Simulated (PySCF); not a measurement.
BO (SMILES [B]=O), doublet, geometry from GFN2-xTB; PySCF with B3LYP/aug-cc-pVDZ, IEF-PCM(tetrahydrofuran).

Here is a job for PySCF.
```python
from pyscf import gto, scf, dft, solvent

mol = gto.Mole()
mol.atom = '''
    B    -0.00000000   -0.00000000   -0.72915907
    O     0.00000000    0.00000000    0.45572442
'''
mol.basis = 'aug-cc-pvdz'
mol.spin = 1
mol.verbose = 4
mol.build()

mf = dft.UKS(mol)
mf.xc = 'b3lyp'
mf = mf.PCM()
mf.with_solvent.method = 'IEF-PCM'
mf.with_solvent.eps = 7.4257
mf.with_solvent.vdw_scale = 1.0
mf.kernel()
```

Output, abridged:

```
PySCF version 2.14.0

[INPUT] verbose = 4
[INPUT] num. atoms = 2
[INPUT] num. electrons = 13
[INPUT] charge = 0
[INPUT] spin (= nelec alpha-beta = 2S) = 1
[INPUT] symmetry False subgroup None
[INPUT] Mole.unit = angstrom
[INPUT] Symbol           X                Y                Z      unit          X                Y                Z       unit  Magmom
[INPUT]  1 B      0.000000000000   0.000000000000  -0.729159070000 AA    0.000000000000   0.000000000000  -1.377910943543 Bohr   0.0
[INPUT]  2 O      0.000000000000   0.000000000000   0.455724420000 AA    0.000000000000   0.000000000000   0.861194342076 Bohr   0.0

nuclear repulsion = 17.8642783154992
number of shells = 16
number of NR pGTOs = 70
number of NR cGTOs = 46
basis = aug-cc-pvdz
ecp = {}

******** <class 'pyscf.solvent._attach_solvent.PCMUKS'> ********
method = PCMUKS
initial guess = minao
damping factor = 0
level_shift factor = 0
DIIS = <class 'pyscf.scf.diis.CDIIS'>
diis_start_cycle = 1
diis_space = 8
diis_damp = 0
SCF conv_tol = 1e-09
SCF conv_tol_grad = None
SCF max_cycles = 50
direct_scf = True
direct_scf_tol = 1e-13
number electrons alpha = 7  beta = 6
XC library pyscf.dft.libxc version 7.1.2
    S. Lehtola, C. Steigemann, M. J. T. Oliveira, and M. A. L. Marques,  SoftwareX 7, 1–5 (2018)
XC functionals = b3lyp
    P. J. Stephens, F. J. Devlin, C. F. Chabalowski, and M. J. Frisch,  J. Phys. Chem. 98, 11623 (1994)
radial grids:
    Treutler-Ahlrichs [JCP 102, 346 (1995); DOI:10.1063/1.469408] (M4) radial grids

becke partition: Becke, JCP 88, 2547 (1988); DOI:10.1063/1.454033
pruning grids: <function nwchem_prune>
grids dens level: 3
symmetrized grids: False
atomic radii adjust function: <function treutler_atomic_radii_adjust>
small_rho_cutoff = 0
******** <class 'pyscf.solvent.pcm.PCM'> (In testing) ********

WARN: PCM is an experimental feature. It is still in testing.
Features and APIs may be changed in the future.

lebedev_order = 29 (302 grids per sphere)
eps = 7.4257
frozen = False
Set gradient conv threshold to 3.16228e-05
tot grids = 28128
PCM E_diel = -0.000163198295848776
Solvent Energy = -0.000163198295848776
init E= -100.173294252616

PCM E_diel = -0.0293428114434287
Solvent Energy = -0.0293428114434287
cycle= 1 E= -99.8992414189201  delta_E= 0.274  |g|= 0.59  |ddm|= 1.26
PCM E_diel = -0.0546868948683733
Solvent Energy = -0.0546868948683733
cycle= 2 E= -99.0222508065619  delta_E= 0.877  |g|= 1.51  |ddm|= 1.29
PCM E_diel = -0.0100341551032933
Solvent Energy = -0.0100341551032933
cycle= 3 E= -100.044673773162  delta_E= -1.02  |g|= 0.0477  |ddm|= 0.985
PCM E_diel = -0.00790201771946892
Solvent Energy = -0.00790201771946892
cycle= 4 E= -100.046179835678  delta_E= -0.00151  |g|= 0.00974  |ddm|= 0.0729
PCM E_diel = -0.00827942611003313
Solvent Energy = -0.00827942611003313
cycle= 5 E= -100.046260299849  delta_E= -8.05e-05  |g|= 0.00256  |ddm|= 0.0158
PCM E_diel = -0.00830717510492202
Solvent Energy = -0.00830717510492202
cycle= 6 E= -100.046274105154  delta_E= -1.38e-05  |g|= 0.000984  |ddm|= 0.00605
PCM E_diel = -0.00831463645778574
Solvent Energy = -0.00831463645778574
cycle= 7 E= -100.046276878162  delta_E= -2.77e-06  |g|= 0.00023  |ddm|= 0.00324
PCM E_diel = -0.0083137195798793
Solvent Energy = -0.0083137195798793
cycle= 8 E= -100.0462770184  delta_E= -1.4e-07  |g|= 6.09e-05  |ddm|= 0.000754
PCM E_diel = -0.00831321093857749
Solvent Energy = -0.00831321093857749
cycle= 9 E= -100.046277022197  delta_E= -3.8e-09  |g|= 1.3e-05  |ddm|= 0.000114
PCM E_diel = -0.00831357896069165
Solvent Energy = -0.00831357896069165
cycle= 10 E= -100.046277022314  delta_E= -1.16e-10  |g|= 6.07e-07  |ddm|= 1.85e-05
PCM E_diel = -0.00831354484680675
Solvent Energy = -0.00831354484680675
Extra cycle  E= -100.046277022313  delta_E= 2.27e-13  |g|= 9.79e-07  |ddm|= 1.28e-06
converged SCF energy = -100.046277022313  <S^2> = 0.7562744  2S+1 = 2.0062646
```
